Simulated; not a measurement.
Results of a calculation; reference values are marked as such.
Mc I, 115 electrons, occupied as [Rn] 5f14 6d10 7s2 7p3 (a chosen configuration; the ground configuration is not known).

Level of theory: scalar-relativistic Kohn-Sham, PBE, spin-polarised, spherical densities, finite nucleus; open shells are filled with parallel spins first (spin-orbit coupling, left out, can overturn this in heavy ions); Fermi nuclear charge, rms radius 6.1 fm (estimated from 0.836 A^(1/3) + 0.57 fm); hard spherical wall at 2.5 bohr (a radial shooting solver on a logarithmic mesh with Libxc functionals).

Energy parts (hartree):
total: -50417.0474
kinetic: 68472.9376
electron-nucleus: -136099.0047
Hartree: 17930.7078
exchange-correlation: -721.6880

Orbitals (lengths in bohr, moments of r in powers of bohr; <r^-3> diverges for s and p1/2; r(max) is where P^2 peaks):
orbital  occ.  eigenvalue (hartree)    r(max)   <1/r>  <r^-3>
1s up       1             -7599.951  0.004877   201.2       -
1s down     1             -7599.945  0.004877   201.2       -
2s up       1             -1567.260   0.03246   47.48       -
2s down     1             -1567.256   0.03246   47.48       -
2p up       3             -1152.905   0.03070   32.56  132400
2p down     3             -1152.900   0.03070   32.56  132400
3s up       1             -421.8031   0.09459   16.76       -
3s down     1             -421.7989   0.09459   16.76       -
3p up       3             -311.7121    0.1042   12.76   35270
3p down     3             -311.7079    0.1042   12.76   35260
3d up       5             -248.6427   0.08665   11.41    2963
3d down     5             -248.6388   0.08665   11.41    2963
4s up       1             -121.1395    0.2100   7.303       -
4s down     1             -121.1338    0.2100   7.303       -
4p up       3             -85.57416    0.2377   5.821   10360
4p down     3             -85.56840    0.2377   5.821   10360
4d up       5             -61.61465    0.2407   5.188   823.7
4d down     5             -61.60854    0.2407   5.188   823.8
4f up       7             -39.88200    0.2023   4.817   193.3
4f down     7             -39.87617    0.2023   4.817   193.3
5s up       1             -31.25626    0.4172   3.467       -
5s down     1             -31.24514    0.4172   3.467       -
5p up       3             -19.35492    0.4821   2.793    3014
5p down     3             -19.34490    0.4821   2.793    3013
5d up       5             -10.55309    0.5295   2.387   213.2
5d down     5             -10.54101    0.5295   2.388   213.3
5f up       7              -2.58488    0.5788   1.954   37.42
5f down     7              -2.56849    0.5785   1.956   37.49
6s up       1              -5.04072    0.8207   1.585       -
6s down     1              -5.01448    0.8206   1.585       -
6p up       3              -1.82196     1.006   1.200   611.9
6p down     3              -1.79663     1.007   1.202   612.8
6d up       5               0.50212     1.279  0.9300   32.23
6d down     5               0.54398     1.270  0.9379   32.91
6f up       0               2.53124     1.646  0.7947   6.341
6f down     0               2.60579     1.626  0.8031   6.544
7s up       1               0.89951     1.661  0.8395       -
7s down     1               0.98264     1.648  0.8481       -
7p up       3               2.34781     1.832  0.8638   390.8
7p down     0               2.45145     1.827  0.8648   392.2
7d up       0               4.22056     1.950  0.9411   45.52
7d down     0               4.31054     1.948  0.9333   44.73

The highest occupied level is 7p up at 63.887 eV. The density falls to 0.001 e/bohr^3 at r = 2.46 bohr. The electron density at the nucleus is 5.385e+07 e/bohr^3 (large components only).

Cost: the run behind this took 0.28 s of wall time on one thread (processor not recorded).
